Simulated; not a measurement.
Species: C40 fullerene with 10 fused pentagon pairs (ring spiral 1 2 4 7 9 11 13 15 17 19 20 22), charge 0, multiplicity 1, gas phase. Level: PBE-D3(BJ)/def2-SVP // GFN2-xTB.  1 Ha = 27.2114 eV.

| state (all at the geometry of the parent) | total energy (Ha) |
|---|---|
| parent, N electrons | -1521.05700 |
| N − 1 electrons | -1520.79002 |
| N + 1 electrons | -1521.15873 |

The Kohn–Sham HOMO–LUMO gap of the parent is 0.83 eV, and the atom farthest from the centroid lies 3.0 Å from it.

Work out the vertical ionisation energy, the vertical electron affinity and the fundamental gap. Read what the fundamental gap exceeds the Kohn–Sham gap by as a charging energy e²/C, and give C and the radius of a conducting sphere of that capacitance.

IE = E(N − 1) − E(N) = 0.26698 Ha = 7.26 eV. EA = E(N) − E(N + 1) = 0.10173 Ha = 2.77 eV. Both are measured against an electron at rest far away. Fundamental gap IE − EA = 4.49 eV. The basis has no diffuse functions, which puts the anion too high, so the affinity is too small and the gap too large. Charging energy U = 4.49 − 0.83 = 3.66 eV. C = e²/U = 0.1602 aF·eV / 3.66 eV = 0.044 aF. A sphere has C = 4πε₀R, so R = 14.40 eV·Å / U = 3.9 Å, against 3.0 Å to the farthest nucleus. The reading is a model: it holds as far as a semilocal functional adds the electron as a classical charge, and a dielectric around the species lowers U.
